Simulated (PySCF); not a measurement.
## Ionisation energy of Ra⁸⁴⁺ by level of theory

Ra⁸⁴⁺ [He] 2s2 → Ra⁸⁵⁺ [He] 2s1 [2s1/2^1, M_J = 1/2], as a difference of total energies. All numbers are calculated (PySCF 2.14, the two-component X2C-1e Hamiltonian, in an even-tempered Gaussian basis (16 s from 82 bohr⁻², ratio 2.4; 13 p from 110 bohr⁻², ratio 2.4; 5 d from 330 bohr⁻², ratio 2.6; 4 f from 500 bohr⁻², ratio 2.6)). Correlated levels: nothing frozen; the 22 highest virtual spinors dropped. "Screened" scales the spin-orbit matrix elements by Boettger's factors to mimic the two-electron term; Breit and QED terms are absent.

| method | ionisation energy (eV) |
| --- | --- |
| GMP2 (spin-free) | 29103.8 |
| GHF (screened spin-orbit) | 29099.9 |
| GMP2 (screened spin-orbit) | 29106.6 |

**Question.** How much does correlation contribute at GMP2 (screened spin-orbit)?

**Answer.** 29106.6 − (29099.9) = 6.7 eV, measured against GHF (screened spin-orbit).

For this ion Breit and QED terms and the two-electron picture change, all absent here, outweigh the correlation shift from GHF to GMP2.

For comparison: 29050 ± 200 eV (theoretical estimate listed by NIST; NIST Atomic Spectra Database, ionization energies).
